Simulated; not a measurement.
Cd+, configuration [Kr] 4d10 5s1. All-electron calculation, scalar-relativistic Kohn-Sham, r2SCAN, spin-polarised, spherical densities, finite nucleus; open shells are filled with parallel spins first (spin-orbit coupling, left out, can overturn this in heavy ions); meta-GGA in the generalised Kohn-Sham scheme; Fermi nuclear charge, rms radius 4.6087 fm. Program: a radial shooting solver on a logarithmic mesh with Libxc functionals.

Unscreened Slater integrals over Kohn-Sham orbitals (hartree). They are taken over the spin-up orbitals.

\begin{tabular}{lr}
integral & value \\ \hline
F0(5s,5s) & 0.34229 \\
F0(5s,4d) & 0.41901 \\
G2(5s,4d) & 0.066118 \\
F0(5s,4p) & 0.43295 \\
G1(5s,4p) & 0.025374 \\
F0(5s,4s) & 0.43621 \\
G0(5s,4s) & 0.016668 \\
F0(4d,4d) & 0.71412 \\
F2(4d,4d) & 0.35202 \\
F4(4d,4d) & 0.22910 \\
F0(4d,4p) & 0.80458 \\
F2(4d,4p) & 0.39451 \\
G1(4d,4p) & 0.49657 \\
G3(4d,4p) & 0.30301 \\
F0(4d,4s) & 0.82969 \\
G2(4d,4s) & 0.36590 \\
F0(4p,4p) & 0.93461 \\
F2(4p,4p) & 0.49015 \\
F0(4p,4s) & 0.97370 \\
G1(4p,4s) & 0.66146 \\
F0(4s,4s) & 1.0187 \\
\end{tabular}

Time and hardware: the calculation behind this needed 0.19 s (wall time) on one thread (processor not recorded).
